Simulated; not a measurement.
Species: CHO, net charge 0, doublet state. 
Geometry from a B3LYP-D3(BJ)/def2-TZVP optimisation:
SMILES: [CH][O]
```xyz
3

C     -0.0532    -0.0464    -0.5816
O     -0.0624     0.0024     0.5892
H      0.8184     0.2590    -1.2239
```
Charge 0, spin multiplicity 2.

Property: vertical electron affinity (to the singlet state of charge -1; a negative value means that the extra electron is unbound and the number depends on the basis; each state is the SCF solution reached for its spin; for the singlet the Hartree-Fock reference is unstable and T1 is 0.020), in eV. Correlated levels leave the core frozen unless marked. Open shells are spin-unrestricted. No spin-orbit coupling. No relativistic terms. Anions need diffuse functions: aug- sets have them; def2-D sets add few. CBS(X,Y): correlation extrapolated as X^-3; Hartree-Fock from the larger set. The bracket is a focal-point correction in the basis named.

```tsv
level	program	vertical electron affinity (eV)
wB97M-V/def2-TZVPD	unnamed code	-0.24
wB97X/def2-TZVPD	unnamed code	-0.29
CCSD/def2-SVPD	unnamed code	-0.65
CCSD/aug-cc-pVQZ	unnamed code	-0.23
CCSD(T)/aug-cc-pVTZ	unnamed code	-0.22
RI-MP2/CBS(def2-TZVPPD,def2-QZVPPD)+[CCSD(T)-MP2]/def2-TZVPPD	unnamed code	-0.23
CCSD(T)/CBS(aug-cc-pVTZ,aug-cc-pVQZ)	unnamed code	-0.14
```
